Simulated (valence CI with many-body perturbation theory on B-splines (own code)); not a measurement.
Values are calculated unless marked as measured or tabulated.
## Th XLII in three bases

Method: relativistic CI+MBPT: three valence electrons over a frozen Dirac-Fock core [Kr] 4d10, radial functions for each j: 7 s, 7 p, 7 d, 7 f, 4 g, 2 h, with the one-electron correlation potential Σ1 (screened to all orders), the two-electron term Σ2, the three-electron term Σ3, Breit, model QED; selected single and double excitations, second order for the rest (own B-spline code, finite nucleus).

The last digits are not significant, and no measured levels were compared; by estimate large intervals hold to a few tenths of a per cent, small ones and those within an open d or f shell to about a per cent. Only levels of the ground parity were solved; by the run's estimate the other parity begins above the list, which can be wrong where configurations are misplaced.

The reference run has the lowest level (4f5/2^3) J=9/2 and an ionisation energy of 1897.51 eV. Its largest variational space holds 5601 state functions.

Levels are named by their leading jj configuration (3d3/2^4 stands for four electrons in 3d with j = 3/2), which in mixed levels can hold well under half, so a name can repeat and another be missing. Letters in brackets count levels of one name in rising energy.

Changed runs:
A. basis 5 s, 5 p, 5 d, 5 f, 2 g
B. basis 4 s, 4 p, 4 d, 4 f

Excitation energies of the reference run in cm⁻¹, and shifts in cm⁻¹:

```tsv
Level	Reference	A	B
(4f5/2^3) J=3/2	54840	+410	+1203
(4f5/2^3) J=5/2	88211	+375	+1549
(4f5/2^2 4f7/2) J=11/2 [a]	88551	-73	-228
(4f5/2^2 4f7/2) J=9/2 [a]	119378	+50	+374
(4f5/2^2 4f7/2) J=13/2	133202	+126	+20
(4f5/2^2 4f7/2) J=5/2 [a]	138443	+118	+703
(4f5/2^2 4f7/2) J=3/2 [a]	140289	+506	+1137
(4f5/2^2 4f7/2) J=7/2 [a]	141586	+87	+662
(4f5/2^2 4f7/2) J=15/2	160507	+267	+165
(4f5/2^2 4f7/2) J=7/2 [b]	163962	+187	+990
(4f5/2^2 4f7/2) J=1/2	183279	+643	+1780
(4f5/2^2 4f7/2) J=3/2 [b]	184435	+513	+1662
Ionisation energy (eV)	1897.51	-0.046	-0.15
```

Cost: 3 timed runs behind this took 67 to 86 s of wall time each, on one thread of Arm Neoverse N1. The hosts were shared with other jobs.
